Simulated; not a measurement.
Reaction (hydrogenolysis of a Ga–O bond): `C[O][Ga]([F])[F]` + H₂ → `[F][GaH][F]` + CH₃OH

Program: an electronic-structure code. Geometries: PBE0-D4/def2-TZVP. ΔE: electronic, gas phase. CCSD(T)/CBS is the MP2 limit (def2-TZVPP, def2-QZVPP) plus CCSD(T) − MP2 in def2-TZVPP, frozen cores. This one scheme is used for every species. DFT in def2-TZVPP. B3LYP here is the variant with VWN-RPA as its local correlation; programs differ in this. HSE06 is defined as in plane-wave codes. For Ga outer-core shells are correlated without core-valence functions, which leaves a few kJ/mol of doubt a bond. Scalar relativity is left out up to krypton. One conformer a species, not always the lowest.

```tsv
level	ΔE (kcal/mol)	difference from CCSD(T)/CBS
LDA (SPW92)	1.6	-2.6
PBE-D4	2.8	-1.4
BLYP-D4	4.4	0.2
r2SCAN-D4	4.4	0.2
B97M-V	1.6	-2.6
PBE0-D4	1.9	-2.3
B3LYP-D4	3.4	-0.8
r2SCANh-D4	3.9	-0.3
r2SCAN0-D4	3.2	-1.0
HSE06-D4	2.0	-2.2
BHLYP-D4	2.9	-1.3
ωB97X-V	3.2	-1.0
PBE-QIDH	3.4	-0.8
PBE	1.6	-2.6
revPBE	1.3	-2.9
BLYP	2.1	-2.1
r2SCAN	4.1	-0.1
PBE0	0.9	-3.3
B3LYP	1.5	-2.7
r2SCANh	3.5	-0.7
r2SCAN0	2.8	-1.4
HSE06	1.0	-3.2
BHLYP	1.3	-2.9
CAM-B3LYP	1.7	-2.5
LC-ωPBE	1.6	-2.6
HF/def2-SVP	0.7	-3.5
MP2/def2-SVP	7.9	3.7
CCSD/def2-SVP	5.2	1.0
CCSD(T)/def2-SVP	6.1	1.9
HF/def2-TZVPP	0.9	-3.3
MP2/def2-TZVPP	6.8	2.6
SCS-MP2/def2-TZVPP	6.0	1.8
CCSD/def2-TZVPP	4.1	-0.1
CCSD(T)/def2-TZVPP	5.2	1.0
HF/def2-QZVPP	0.9	-3.3
MP2/def2-QZVPP	6.2	2.0
SCS-MP2/def2-QZVPP	5.5	1.3
HF/CBS(def2)	0.9	-3.3
MP2/CBS(def2)	5.8	1.6
CCSD/CBS(def2)	3.1	-1.1
CCSD(T)/CBS	4.2	0
```

Largest T1 diagnostic among the species: 0.015.

At CCSD(T), def2-SVP lies +1.9 kcal/mol from the extrapolated value and def2-TZVPP +1.0 kcal/mol. From BLYP to BHLYP (50 % exact exchange), in def2-TZVPP and without D4, ΔE moves by −0.8 kcal/mol.

CCSD(T)/CBS has its own doubt, a few kJ/mol and more with outer-core shells, so smaller differences from it don't rank the levels.

Wall-clock times of runs on species here (2 to 8 atoms): CCSD(T)/def2-SVP single point (4 runs), 0.1 to 17 s each on 2 to 4 threads; BHLYP-D4/def2-TZVPP single point (4 runs), 0.1 to 8 s each on 2 to 4 threads; r2SCANh-D4/def2-TZVPP single point (4 runs), 0.2 to 11 s each on 2 to 4 threads; B97M-V/def2-TZVPP single point (4 runs), 0.15 to 15 s each on 2 to 4 threads; PBE0-D4/def2-TZVP relaxation (4 runs), 0.15 s to 2 min each on 2 to 4 threads; MP2/def2-QZVPP single point, 46 s on 4 threads. The processor was Arm Neoverse V2 (where recorded). Some hosts were shared, so the times are rough. The program was a development build.
